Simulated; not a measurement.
Polarisabilities and homonuclear dispersion coefficients (atomic units). Level of theory: non-relativistic Kohn-Sham, LDA (Slater exchange, Perdew-Wang correlation), spin-polarised, spherical densities, point nucleus; open shells are filled with parallel spins first (spin-orbit coupling, left out, can overturn this in heavy ions) (a radial shooting solver on a logarithmic mesh with Libxc functionals). Response by self-consistent Sternheimer equations with the Hartree and adiabatic LDA kernel. For heavy and open-shell atoms this level of theory can miss by tens of per cent. "Uncoupled" leaves out the induced potential. Quadrupole and octupole values are given only where no p, d or f shell is open. The Sternheimer factor gamma scales a distant field gradient at the nucleus by 1 - gamma.

species      configuration  alpha1 (bohr^3)  alpha1, uncoupled  alpha2 (bohr^5)  alpha3 (bohr^7)      C6     C8  Sternheimer gamma  recommended alpha1
K+                    [Ar]            5.744              8.887            18.27            123.3   24.69  434.9              -20.1                   -
Rf       [Rn] 5f14 6d2 7s2            144.1              299.5                -                -    2249      -                  -          112 +/- 10
N+            [He] 2s2 2p2            3.890              5.568                -                -   8.416      -                  -                   -
Re       [Xe] 4f14 5d5 6s2            84.76              169.4                -                -    1020      -                  -            62 +/- 3
Cd           [Kr] 4d10 5s2            52.80              100.4            527.6             9450   481.0  26610              -20.6            46 +/- 2
As       [Ar] 3d10 4s2 4p3            33.19              48.38                -                -   283.1      -                  -            30 +/- 1
Cr            [Ar] 3d5 4s1            68.31              106.3                -                -   561.7      -                  -           83 +/- 12
Mg3+          [He] 2s2 2p5           0.3634             0.4289                -                -  0.3375      -                  -                   -

Recommended values: Schwerdtfeger and Nagle, table of static dipole polarisabilities (2023 update), measured or computed.

Beside tabulated values, note that relativity, absent from the non-relativistic runs, is large for the heavy elements.

Cost: 8 timed runs behind this took 0.24 to 2.8 s of wall time each (median 0.79 s), on one thread (processor not recorded).
